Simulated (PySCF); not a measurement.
A species of formula CH9NOSi2 has this rotational fingerprint, computed with PySCF, PBE0-D3(BJ)/def2-SVP geometry optimisation, gas phase:

- Rotational constants: A = 5109, B = 1801, C = 1515 MHz
- Dipole components: |μa| = 0.56 D, |μb| = 1.22 D, |μc| = 1.03 D
- Inertial defect: -45.87 u·Å²
- κ: -0.84

Question: Which structure is it? (One computed conformer of each.)
A. `[CH3:1][N:2]([SiH3:3])[SiH2:4][OH:5]` with C1–N2–Si4–O5 -93°, N2–Si4–O5–H 67°
B. `[CH3:1][Si@H:2]([NH2:3])[O:4][SiH3:5]` with C1–Si2–N3–H -42° and 163°, C1–Si2–O4–Si5 123°
C. `[CH3:1][Si@H:2]([OH:3])[SiH2:4][NH2:5]` with C1–Si2–O3–H 59°, C1–Si2–Si4–N5 77°, Si2–Si4–N5–H 179° and 42°
D. `[CH3:1][O:2][SiH2:3][NH:4][SiH3:5]` with C1–O2–Si3–N4 179°, O2–Si3–N4–Si5 84°
E. `[CH3:1][NH:2][SiH2:3][O:4][SiH3:5]` with C1–N2–Si3–O4 -80°, N2–Si3–O4–Si5 47°
F. `[CH3:1][O:2][Si@H:3]([NH2:4])[SiH3:5]` with C1–O2–Si3–N4 -61°, O2–Si3–N4–H 89° and -67°

Answer: B. It is C[Si@H](N)O[SiH3], an asymmetric top, point group C1. The candidates at the same level (rigid rotor, commonest isotopes):

```
           SMILES  A (MHz)  B (MHz)  C (MHz)  μa (D)  μb (D)  μc (D)  Δ (u·Å²)  point group                        rotor
  CN[SiH2]O[SiH3]     4885     1728     1372    1.05    1.20    0.50    -27.57           C1               asymmetric top
CO[Si@H](N)[SiH3]     4424     1834     1415    1.72    1.71    0.38    -32.59           C1               asymmetric top
  CO[SiH2]N[SiH3]     8282     1304     1210    0.69    0.56    0.38    -31.21           C1  near-prolate asymmetric top
C[Si@H](N)O[SiH3]     5109     1801     1515    0.56    1.22    1.03    -45.87           C1               asymmetric top
CN([SiH3])[SiH2]O     4459     1946     1592    0.27    1.92    0.91    -55.66           C1               asymmetric top
C[Si@H](O)[SiH2]N     4026     1933     1717    1.03    0.70    0.79    -92.61           C1               asymmetric top
```

`CN[SiH2]O[SiH3]` has C 9 % too low; `CN([SiH3])[SiH2]O` has A 13 % too low; `CO[SiH2]N[SiH3]` has A 62 % too high; `C[Si@H](O)[SiH2]N` has A 21 % too low; `CO[Si@H](N)[SiH3]` has A 13 % too low. No structure here is proved a minimum.

Timing: 6 timed runs behind this (PBE0-D3(BJ)/def2-SVP geometry optimisation; inputs of 14 atoms) took 55 s to 3 min of wall time each (median 2.1 min), on one thread of Arm Neoverse V1 or Arm Neoverse V2. The hosts were shared with other jobs, which can slow a run.
